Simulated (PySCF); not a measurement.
A mixed set of molecules. Method: TDDFT B3LYP/def2-SVPD, vertical, gas phase, core orbitals frozen in the response (PySCF 2.14.0, density-fitted response routines). Geometries: PBE0-D3(BJ)/def2-SVP; one conformer of each isolated species. Triplets are in the Tamm–Dancoff approximation. Atoms past krypton carry core potentials; spin–orbit coupling is left out.

Question: Rank by computed lowest singlet excitation energy, lowest first.
A. `C=C/C=N\C=O`
B. `CC(C)=[O]->[Al]([F])([F])[F]`
C. `CO[C@H](C)CCl`
D. `C=C(C)C#CC(Cl)(Cl)Cl`
E. `OC(F)(F)F`
F. `C[CH2][In](<-[NH3])([CH2]C)[CH2]C`
G. `CS[Si@@]1(C)CC[C@@H]1C#N`

Answer: A (3.81 eV), F (4.37 eV), D (4.89 eV), B (5.12 eV), G (5.29 eV), C (6.81 eV), E (8.83 eV).

```tsv
SMILES	S1 (eV)	f (S1)	LUMO (eV)	T1 (eV)	α (au)	HOMO (eV)	S1 mainly
C=C/C=N\C=O	3.81	0.002	-2.37	3.39	64.6	-7.36	H→L (96%)
C[CH2][In](<-[NH3])([CH2]C)[CH2]C	4.37	0.005	-0.71	4.29	128.3	-5.81	H-1/H→L (98%)
C=C(C)C#CC(Cl)(Cl)Cl	4.89	0.000	-1.93	–	125.1	-7.23	H→L+2 (54%)
CC(C)=[O]->[Al]([F])([F])[F]	5.12	0.000	-2.88	4.65	60.6	-9.71	H→L (96%)
CS[Si@@]1(C)CC[C@@H]1C#N	5.29	0.006	-0.53	4.95	121.4	-6.90	H→L (96%)
CO[C@H](C)CCl	6.81	0.005	0.28	–	70.5	-7.50	H→L (97%)
OC(F)(F)F	8.83	0.017	-0.28	8.47	22.5	-10.44	H→L (98%)
```

H and L stand for HOMO and LUMO; a dash means that no computed state gives the value. A slash joins orbitals within 0.01 eV of each other, whose weights are summed (≥ marks a lower bound).

- `C=C/C=N\C=O`: Löwdin shares by element: HOMO oxygen 51%, nitrogen 22%, carbon 12% or more, hydrogen 5% or more; LUMO carbon 61% or more, nitrogen 23% (atoms not listed hold the other 16%).
- `C[CH2][In](<-[NH3])([CH2]C)[CH2]C`: Löwdin shares by element: HOMO (one of a set within 0.03 eV) carbon 53% or more, indium 17% (atoms not listed hold the other 30%); LUMO hydrogen 31% or more, indium 29% (atoms not listed hold the other 40%).
- `C=C(C)C#CC(Cl)(Cl)Cl`: Löwdin shares by element: HOMO carbon 80% or more (atoms not listed hold the other 20%); LUMO carbon 62% or more (atoms not listed hold the other 38%).
- `CC(C)=[O]->[Al]([F])([F])[F]`: Löwdin shares by element: HOMO oxygen 46%, carbon 29% (atoms not listed hold the other 25%); LUMO carbon 58%, oxygen 27%.
- `CS[Si@@]1(C)CC[C@@H]1C#N`: Löwdin shares by element: HOMO sulfur 65%, carbon 16% or more, silicon 8%; LUMO sulfur 33%, silicon 15%, carbon 14% or more, hydrogen 6% or more (atoms not listed hold the other 32%).
- `CO[C@H](C)CCl`: Löwdin shares by element: HOMO oxygen 56%, carbon 24% or more (atoms not listed hold the other 19%); LUMO chlorine 35%, carbon 26% or more, oxygen 6% (atoms not listed hold the other 34%).
- `OC(F)(F)F`: Löwdin shares by element: HOMO oxygen 71%, fluorine 21% or more; LUMO oxygen 35%, hydrogen 29%, carbon 19%, fluorine 6% or more.

Timing: 7 timed runs behind this (TDDFT B3LYP/def2-SVPD; inputs of 6 to 26 atoms) took 24 s to 6 min of wall time each (median 1.8 min), on one thread of various AMD EPYC and Arm Neoverse processors (where recorded). Some hosts were shared, so the times are rough.
